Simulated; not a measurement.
The gradient vanishes at this geometry of [trisilylamine]+ (point group C3v).

```xyz
13

Si     0.3089     1.7301     0.4571
N      0.0170     0.0223    -0.0878
Si    -1.6672    -0.5237    -0.4933
Si     1.3791    -1.1790    -0.0718
H     -0.7128     2.5823    -0.2033
H      0.0839     1.6367     1.9386
H      1.7208     2.0588     0.1334
H     -2.3988     0.6594    -1.0139
H     -1.5437    -1.6642    -1.4368
H     -2.1931    -0.9605     0.8434
H      1.3164    -1.7161     1.3288
H      1.0556    -2.2229    -1.0776
H      2.6340    -0.4231    -0.3169
```
Charge +1, spin multiplicity 2.

Is this stationary point a minimum or a saddle point for PBE/def2-TZVP, unrestricted? Give the evidence from the Hessian.

Saddle of order 3, 151i, 69i, 69i cm⁻¹. Harmonic wavenumbers (cm⁻¹): 151i, 69i, 69i, 189, 189, 226 (the lowest ones). The lowest imaginary mode moves mainly H11, H10, H6, H9, H8. Stepping along it and relaxing lowers the energy by 1.99 kcal/mol: the bonds are kept (that point against this one: another conformation, H–Si–N–Si torsions 0/58° against 31°), and the point group is then C3h (minimum). At the final point <S²> = 0.75.
